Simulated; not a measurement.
## Energy profile

The step: CH₄BFO₂ ([CH3][O][B]([OH])[F]) → CH₂BFO ([F][B]1[CH2][O]1) + H₂O (still joined by a long B–O bond); bonds formed: B1–C4, O2–H5; bonds broken: C4–H5; bonds weakened to dative contacts: B1–O2 (atoms numbered as in the saddle structure below).

```csv
atom,x (Å),y (Å),z (Å)
B1,-0.1986,-0.7477,0.1012
O2,1.3300,-0.7216,-0.2365
O3,-1.0453,-0.1107,-0.7718
C4,-0.5485,0.8501,0.2255
H5,0.9124,0.2707,0.2261
F6,-0.4950,-1.7570,0.9189
H7,1.4559,-0.6255,-1.1894
H8,-0.1254,1.7336,-0.2573
H9,-1.2854,1.1079,0.9832
```

Electronic energies by CCSD(T) at an estimated basis limit (MP2 extrapolated from triple and quadruple zeta, plus CCSD(T) − MP2 in triple zeta), on PBE0-D4/def2-TZVP structures; CH4BFO2, singlet; no counterpoise correction. Computed with an electronic-structure code (basis: def2-TZVPP and def2-QZVPP); correlated methods freeze the cores. Extrapolation: Hartree–Fock as exp(−7.88 √X), correlation as X^−2.97.

Task: Give the profile in kJ/mol, counted from the start structure. (An estimate is asked for; the value comes from the calculation.)

Result: Computed:
| point | kJ/mol |
| --- | --- |
| start structure | 0.0 |
| saddle | 373.4 |
| end structure | 289.0 |
| separated: CH2BFO (linked as [F][B]1[CH2][O]1; B1, O3, C4, F6, H8, H9; singlet) + H2O (O2, H5, H7; singlet) | 311.0 |

No T1 diagnostic of these runs exceeds 0.015.

For scale, one of the runs: CCSD(T)/def2-TZVPP, 211 basis functions, launched by `dft run in.yaml --threads 4 --pin off --events-out ev --progress --plain --max-ram 9574MiB`. Hardware: 4 CPU threads of an Arm Neoverse V1, shared host. Wall time 87 s; peak host memory 3.3 GiB.
